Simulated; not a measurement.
Values are calculated unless marked as measured or tabulated.
All-electron atom: Th4+ in [Rn] (the NIST ground configuration). Level of theory: scalar-relativistic Kohn-Sham, r2SCAN, spin-polarised, spherical densities, finite nucleus; meta-GGA in the generalised Kohn-Sham scheme; Fermi nuclear charge, rms radius 5.7848 fm (a radial shooting solver on a logarithmic mesh with Libxc functionals).

Local quantities along the radius. ELF = 1/(1 + alpha^2) is the electron localisation function; alpha = (tau - tau_W)/tau_unif compares the Pauli kinetic energy density with that of the uniform gas (summed over spins); -r V(r) is the screened charge that the Kohn-Sham potential of spin up presents (atomic units); s = |grad rho|/(2 (3 pi^2)^(1/3) rho^(4/3)) is the reduced gradient. tau is taken from the large components.

r (bohr)	ELF	alpha	-r V(r)	s
0.0006462	1.000	0.01852	89.67	1.169
0.0007523	1.000	0.01935	89.60	1.075
0.0008689	1.000	0.02029	89.53	0.9960
0.001003	1.000	0.02142	89.44	0.9269
0.001168	0.999	0.02287	89.34	0.8638
0.001349	0.999	0.02455	89.22	0.8124
0.001558	0.999	0.02661	89.09	0.7686
0.001799	0.999	0.02916	88.94	0.7319
0.002095	0.999	0.03255	88.75	0.7004
0.002419	0.999	0.03664	88.55	0.6769
0.002794	0.998	0.04189	88.32	0.6593
0.003253	0.998	0.04919	88.04	0.6470
0.003756	0.997	0.05846	87.73	0.6411
0.004338	0.995	0.07104	87.39	0.6408
0.00505	0.992	0.08965	86.97	0.6465
0.005832	0.987	0.1149	86.51	0.6575
0.006736	0.978	0.1517	86.00	0.6737
0.007779	0.959	0.2065	85.42	0.6940
0.009056	0.920	0.2949	84.74	0.7174
0.01046	0.848	0.4231	83.99	0.7364
0.01208	0.728	0.6120	83.12	0.7434
0.01406	0.561	0.8843	82.05	0.7223
0.01624	0.421	1.173	80.95	0.6602
0.01875	0.345	1.379	79.79	0.5545
0.02183	0.346	1.374	78.44	0.4237
0.02521	0.422	1.169	76.96	0.3263
0.02912	0.547	0.9099	75.42	0.2828
0.03363	0.665	0.7093	73.68	0.2908
0.03915	0.735	0.6002	71.64	0.3363
0.04521	0.737	0.5981	69.51	0.3964
0.05222	0.665	0.7093	67.19	0.4531
0.06079	0.514	0.9724	64.50	0.4749
0.07021	0.380	1.276	61.79	0.4184
0.08108	0.356	1.346	58.88	0.2983
0.09439	0.466	1.070	55.87	0.2088
0.109	0.620	0.7830	52.81	0.2193
0.1259	0.704	0.6479	49.55	0.2961
0.1454	0.676	0.6928	46.12	0.3977
0.1693	0.499	1.001	42.35	0.4694
0.1955	0.320	1.458	38.75	0.3986
0.2258	0.333	1.416	35.23	0.2155
0.2628	0.538	0.9274	31.77	0.1514
0.3035	0.691	0.6687	28.44	0.2278
0.3505	0.712	0.6354	25.20	0.3547
0.4081	0.601	0.8141	21.99	0.4941
0.4713	0.405	1.213	19.19	0.5565
0.5443	0.314	1.479	16.83	0.4576
0.6286	0.437	1.134	14.73	0.3345
0.7317	0.627	0.7710	12.80	0.3632
0.8451	0.650	0.7342	11.07	0.4799
0.976	0.529	0.9426	9.555	0.5981
1.136	0.375	1.291	8.197	0.6315
1.312	0.373	1.296	7.280	0.5619
1.515	0.539	0.9241	6.566	0.5436
1.764	0.721	0.6224	5.958	0.6758
2.037	0.777	0.5362	5.529	0.9435
2.353	0.727	0.6126	5.207	1.395
2.717	0.553	0.8990	4.793	2.177
3.163	0.253	1.718	4.109	3.746
3.653	0.061	3.936	4.029	6.800
4.219	0.008	11.14	4.122	13.59
4.912	0.001	43.34	4.069	31.93
5.673	0.000	208.3	4.026	82.29

On this mesh the ELF has minima near r = 0.019, 0.081, 0.20, 0.54, 1.3 bohr, which separate the shells, and maxima near 0.045 (0.74), 0.13 (0.70), 0.35 (0.71), 0.85 (0.65), 2.0 (0.78).

Cost: the calculation behind this needed 0.3 s of wall time on one thread (processor not recorded).
